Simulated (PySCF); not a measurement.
Match the calculated data to a structure.

All candidates are C7H8FNSi.

| technique | computed result |
| --- | --- |
| Dipole | 1.65 D [PBE0/pcSseg-1] |
| NMR, other nuclei | isotropic shieldings of nuclei other than C and H, by class: 115 (1 N), 311 (1 F), 404 (1 Si) ppm [GIAO PBE0/pcSseg-1] |
| 1H NMR | chemical shifts (computed TMS as zero) by class: 6.40 (1 H), 5.93 (1 H), 4.98 (3 H), 2.27 (3 H) ppm [GIAO PBE0/pcSseg-1] |
| Rotational structure | rotational constants A, B, C: 3.064, 0.565, 0.481 GHz [GFN2-xTB] |
| 13C NMR | chemical shifts (computed TMS as zero) by class: 163.0 (1 C), 120.3 (1 C), 117.0 (1 C), 95.8 (1 C), 93.0 (1 C), 76.8 (1 C), 5.9 (1 C) ppm [GIAO PBE0/pcSseg-1] |

Electronic properties: PySCF, gas phase, density fitting. Levels stand in brackets. Geometry: GFN2-xTB; no solvent, vibrations or thermal averaging. NMR values are class means; diastereotopic atoms form classes of their own.

Question: Which candidate is it?
A. `C#CC[Si@]1(F)C[C@@H](C#N)C1`
B. `C=CC[C@]1(F)[SiH2]C=C1C#N`
C. `CC#Cc1ccn([SiH3])c1F`
D. `C#C[SiH2][C@H](C)/C(C#N)=C/F`

Answer: C. It is `CC#Cc1ccn([SiH3])c1F`. Numbering: `[CH3:1][C:2]#[C:3][c:4]1[cH:5][cH:6][n:7]([SiH3:8])[c:9]1[F:10]`. Its formula, C7H8FNSi, gives 5 degrees of unsaturation: 1 ring and 4 π bonds in the structure found (Kekulé form). 7 carbons fall into 7 classes; from least to most shielded: aromatic C–F carbon [C9] (163.0 ppm), aromatic CH carbon [C5] (120.3 ppm), aromatic CH next to a ring nitrogen [C6] (117.0 ppm), alkyne carbon [C2] (95.8 ppm), substituted aromatic carbon [C4] (93.0 ppm), alkyne carbon [C3] (76.8 ppm), propargylic carbon [C1] (5.9 ppm). Hydrogen classes from least to most shielded: 1 H on an aromatic CH carbon, C5 (6.40 ppm), 1 H on an aromatic CH next to a ring nitrogen, C6 (5.93 ppm), 3 H on an SiH3 silicon, Si8 (4.98 ppm), 3 H on a propargylic carbon, C1 (2.27 ppm). The other shieldings belong to: 115 ppm, pyrrole-type nitrogen [N7]; 311 ppm, aryl fluorine [F10]; 404 ppm, SiH3 silicon [Si8]. By its constants the optimised geometry is an asymmetric top.

The others, at the same levels:
- `C#CC[Si@]1(F)C[C@@H](C#N)C1` fails: it has 6 carbon classes against 7; its computed 13C shifts are 128.1 (1 C), 81.2 (1 C), 75.1 (1 C), 32.9 (2 C), 14.5 (1 C), 7.8 (1 C) ppm, 1H shifts are 2.61 (1 H), 2.45 (2 H), 2.40 (2 H), 2.10 (2 H), 1.32 (1 H) ppm and rotational constant A is 1.717 GHz (against 3.064 GHz).
- `C=CC[C@]1(F)[SiH2]C=C1C#N` fails: its computed 13C shifts are 165.6 (1 C), 149.4 (1 C), 145.8 (1 C), 124.8 (1 C), 118.0 (1 C), 108.2 (1 C), 46.6 (1 C) ppm, 1H shifts are 7.49 (1 H), 6.59 (1 H), 5.54 (1 H), 5.46 (1 H), 4.87 (1 H), 4.78 (1 H), 3.30 (1 H), 2.05 (1 H) ppm and rotational constant A is 1.630 GHz (against 3.064 GHz).
- `C#C[SiH2][C@H](C)/C(C#N)=C/F` fails: its computed 13C shifts are 169.1 (1 C), 117.8 (1 C), 106.9 (1 C), 106.4 (1 C), 85.6 (1 C), 24.6 (1 C), 16.8 (1 C) ppm, 1H shifts are 7.32 (1 H), 4.51 (1 H), 4.31 (1 H), 2.01 (1 H), 1.66 (1 H), 1.43 (3 H) ppm and rotational constant A is 1.227 GHz (against 3.064 GHz).

Each candidate is one conformer, not necessarily the lowest. Dipoles, sizes and rotational constants follow the conformer. The torsions of the flexible species, by atom-mapped SMILES:
- `[CH:1]#[C:2][CH2:3][Si@:4]1([F:5])[CH2:6][C@@H:7]([C:8]#[N:9])[CH2:10]1`: C2–C3–Si4–F5 180°
- `[CH2:1]=[CH:2][CH2:3][C@:4]1([F:5])[SiH2:6][CH:7]=[C:8]1[C:9]#[N:10]`: C1–C2–C3–C4 110°, C2–C3–C4–F5 67°
- `[CH:1]#[C:2][SiH2:3][C@H:4]([CH3:5])/[C:6]([C:7]#[N:8])=[CH:9]/[F:10]`: C2–Si3–C4–C5 180°, Si3–C4–C6–C7 73°

Time and hardware: 4 timed runs behind this (PBE0/pcSseg-1 NMR shielding; inputs of 18 atoms) needed 21 to 66 s of wall time each, on one thread of various AMD EPYC, Arm Neoverse and Intel Xeon processors (where recorded). Some hosts were shared with other jobs.
